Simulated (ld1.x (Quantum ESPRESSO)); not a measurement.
## Building the PAW potential for Hg (Z = 80) (LDA (PZ), scalar-relativistic).

| Item | Value |
| --- | --- |
| Element | mercury (Hg) |
| Generator | ld1.x (Quantum ESPRESSO) 7.5 |
| Type | PAW |
| Functional | LDA (PZ) |
| Relativity | scalar-relativistic |
| Frozen core | [Kr] 4d10 |
| Valence charge | 34 |
| Reference configuration | 4f14 5s2 5p6 5d10 6s1 6p0 (charge +1) |
| Partial waves | 5s (bound): rcut 1.15, rcutus 1.30 bohr; 6s (bound): rcut 1.15, rcutus 1.30 bohr; 5p (bound): rcut 1.35, rcutus 1.40 bohr; 6p (bound, empty): rcut 1.35, rcutus 1.40 bohr; 5d (bound): rcut 1.85, rcutus 2.20 bohr; 5d channel at -0.95 Ry: rcut 1.85, rcutus 2.20 bohr; 4f (bound): rcut 0.60, rcutus 0.80 bohr; 4f channel at -7.2 Ry: rcut 0.60, rcutus 0.80 bohr |
| Local potential | all-electron potential smoothed inside 0.65 bohr (lloc = -1) |
| Core correction | a·sin(br)/r model core inside 0.45 bohr |
| Augmentation charge | BESSEL, radius 0.60 bohr |

All-electron outer shells of the reference configuration (LDA (PZ), scalar-relativistic, ld1.x):

```
shell  level (eV)  outermost node (bohr)  outermost maximum (bohr)
   4p     -585.27                   0.22                      0.39
   4d     -357.80                   0.20                      0.40
   5s     -127.69                   0.47                      0.82
   4f     -105.45                      –                      0.37
   5p      -75.92                   0.51                      0.93
   5d      -19.10                   0.55                      1.17
   6s      -15.11                   1.08                      2.13
   6p       -7.68                   1.27                      2.84
```

Does the generator finish with these settings?

No. ld1.x (Quantum ESPRESSO) 7.5 stopped with "compute_chi: chi too large beyond r_c": the function χ = (ε − T − V_loc)φ does not vanish beyond the cutoff radius.

The calculation behind this lasted 0.12 s of wall time on one thread (processor not recorded).
